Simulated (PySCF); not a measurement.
**Fm⁶⁷⁺: ionisation energy**

Fm⁶⁷⁺ [Ar] 3d10 4s2 4p3 (4S) → Fm⁶⁸⁺ [Ar] 3d10 4s2 4p2 (3P), as a difference of total energies. All numbers are calculated (PySCF 2.14, scalar relativity by spin-free X2C-1e, in an even-tempered Gaussian basis (17 s from 12 bohr⁻², ratio 2.5; 14 p from 15 bohr⁻², ratio 2.5; 7 d from 27 bohr⁻², ratio 2.5; 4 f from 71 bohr⁻², ratio 2.7; 4 g from 110 bohr⁻², ratio 2.7)). Correlated levels: outer shells: [Ne] frozen; virtual orbitals above 40 to 60 times the deepest correlated orbital energy dropped. The calculations carry no spin-orbit coupling.

```
                method  ionisation energy (eV)
                   UHF                  4990.0
                   LDA                  4991.0
                   PBE                  4990.4
                  PBE0                  4990.7
                r2SCAN                  4991.8
                 B3LYP                  4991.3
               r2SCANh                  4991.8
    MP2 (outer shells)                  4991.3
SCS-MP2 (outer shells)                  4990.9
```

Spin-orbit coupling is strong in these open shells (close to jj coupling). The scalar numbers leave it out and a first-order estimate fails, so it can dominate the gap to the real levels.

Breit and QED terms and the two-electron picture change are absent.

For comparison: 4840 ± 40 eV (theoretical estimate listed by NIST; NIST Atomic Spectra Database, ionization energies).
